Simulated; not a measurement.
Results of a calculation; reference values are marked as such.
Question: Species: the lawrencium ion Lr67+. Configuration: [Kr]. Level of theory: Dirac Kohn-Sham, exchange-only PBE, spin-unpolarised, spherical densities, finite nucleus; Fermi nuclear charge, rms radius 5.95 fm (estimated from 0.836 A^(1/3) + 0.57 fm) (a radial shooting solver on a logarithmic mesh with Libxc functionals).

Spin-orbit splittings of the eigenvalues, e(l+1/2) - e(l-1/2), with zeta = 2 splitting/(2l+1) and mean radii in bohr:

| shell | occ. | splitting (eV) | zeta (eV) | <r> j=l-1/2 | <r> j=l+1/2 |
|---|---|---|---|---|---|
| 2p | 6 | 6844 | 4563 | 0.03729 | 0.04909 |
| 3p | 6 | 1679 | 1119 | 0.1132 | 0.1331 |
| 3d | 10 | ? | ? | 0.1138 | 0.1194 |
| 4p | 6 | 579.0 | 386.0 | 0.2381 | 0.2667 |

Estimate the 3d splitting.

Answer: 319.7 eV (zeta = 127.9 eV).

Timing: the run behind this took 0.07 s (wall time) on one thread (processor not recorded).
